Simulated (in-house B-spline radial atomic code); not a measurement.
PBE hybrid excitations of the polonium ion Po⁴⁺

Method: PBE hybrid with 1 exact exchange. Computed with a B-spline radial code for spherical atoms: linear response of the closed shell [Xe] 4f14 5d10 6s2 with the functional's adiabatic kernel; scalar-relativistic (spin-free one-electron X2C), finite nucleus, no spin-orbit coupling, no double excitations, S, P, D and F terms only; shells from n = 4 respond. Only terms of natural parity with L up to 3 were computed.

Spin-orbit coupling is strong here, so these LS terms don't match observed levels.

Command:
```bash
python run_td.py task.json out
```
Settings (radii: box in bohr, nucleus in fm):
```
Z                        84
electrons                80
configuration            [Xe] 4f14 5d10 6s2
hamiltonian              x2c
method                   pbeh
box_radius               19.1
exact_exchange_fraction  1
rms_radius               5.5628
intervals                70
```

Cost of the run: 6.9 s on 1 thread of Arm Neoverse N1, with other jobs on the host.

The lowest states, in the order of their Tamm-Dancoff energies; the method's threshold (minus the highest occupied level) is 57.99 eV. Labels give the largest channel, * marks a mixed state, and oscillator strengths are full-response dipole values. Semilocal kernels can invert the small singlet-triplet splittings of Rydberg terms. Energies in eV:

| state | full response | Tamm-Dancoff | oscillator strength |
| --- | --- | --- | --- |
| 6s → 6p 3P | 11.462 | 11.808 | - |
| 6s → 6p 1P | ? | ? | ? |
| 6s → 6d 3D | ? | ? | - |
| 6s → 6d 1D | 29.592 | 29.619 | - |
| 6s → 7s 3S | 29.935 | 29.948 | - |
| 6s → 7s 1S | 30.66 | 30.71 | - |
| 6s → 5f 3F | 31.93 | 32.03 | - |
| 6s → 5f 1F | 32.98 | 33.02 | - |
| 6s → 7p 3P | 34.85 | 34.89 | - |
| 6s → 7p 1P | 35.25 | 35.27 | 0.0633 |

**Question.** Where does 6s → 6p 1P lie?

**Answer.** At 15.095 eV in full response, 15.468 eV in Tamm-Dancoff, oscillator strength 1.76.

**Question.** Where does 6s → 6d 3D lie?

**Answer.** At 28.945 eV in full response, 28.959 eV in Tamm-Dancoff.

**Question.** How large is the singlet-triplet splitting of 6s → 6p (P terms) in Tamm-Dancoff?

**Answer.** 3.66 eV, from the unrounded values.

**Question.** What polarisabilities and dispersion coefficient does the method give?

**Answer.** Dipole 8.323 bohr³, quadrupole 17 bohr⁵, C6 45.56 hartree·bohr⁶ for two such species.
